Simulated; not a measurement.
Results of a calculation; reference values are marked as such.
All-electron atom: Fm LXII in [Kr] 4d3.

Level of theory: Dirac Kohn-Sham, LB94 model potential, spin-unpolarised, spherical densities, finite nucleus; open shells fill j = l - 1/2 first; Fermi nuclear charge, rms radius 5.89 fm (estimated from 0.836 A^(1/3) + 0.57 fm) (a radial shooting solver on a logarithmic mesh with Libxc functionals).

Energy parts (Ry):
kinetic: 83828.7278
electron-nucleus: -158036.6282
Hartree: 11338.8051
(The LB94 potential has no energy functional, so no total or exchange-correlation energy is given.)

Orbitals (lengths in bohr, moments of r in powers of bohr):
| orbital | occ. | eigenvalue (Ry) | <r> | <r^4> |
|---|---|---|---|---|
| 1s1/2 | 2 | -10742.38 | 0.01199 | 1.235e-07 |
| 2s1/2 | 2 | -2287.378 | 0.04936 | 0.00001591 |
| 2p1/2 | 2 | -2225.866 | 0.03938 | 8.785e-06 |
| 2p3/2 | 4 | -1792.635 | 0.05074 | 0.00001941 |
| 3s1/2 | 2 | -779.8836 | 0.1279 | 0.0005383 |
| 3p1/2 | 2 | -751.5626 | 0.1192 | 0.0004447 |
| 3p3/2 | 4 | -646.8979 | 0.1385 | 0.0007684 |
| 3d3/2 | 4 | -603.0418 | 0.1187 | 0.0004679 |
| 3d5/2 | 6 | -582.6985 | 0.1242 | 0.0005431 |
| 4s1/2 | 2 | -366.6174 | 0.2582 | 0.007926 |
| 4p1/2 | 2 | -353.8511 | 0.2526 | 0.007533 |
| 4p3/2 | 4 | -318.7974 | 0.2815 | 0.01137 |
| 4d3/2 | 3 | -299.4153 | 0.2678 | 0.009910 |
| 4d5/2 | 0 | -292.5151 | 0.2754 | 0.01097 |
| 5s1/2 | 0 | -213.3434 | 0.4394 | 0.06285 |
| 5p1/2 | 0 | -207.1205 | 0.4374 | 0.06295 |
| 5p3/2 | 0 | -191.3091 | 0.4743 | 0.08634 |

The highest occupied level is 4d3/2 at -4073.8 eV. Summed over all electrons, <r^2> = 1.259 bohr^2, which gives a Langevin (diamagnetic) susceptibility term of -0.997 x 10^-6 cm^3/mol.

Time and hardware: the calculation behind this took 0.17 s of wall time on one thread (processor not recorded).
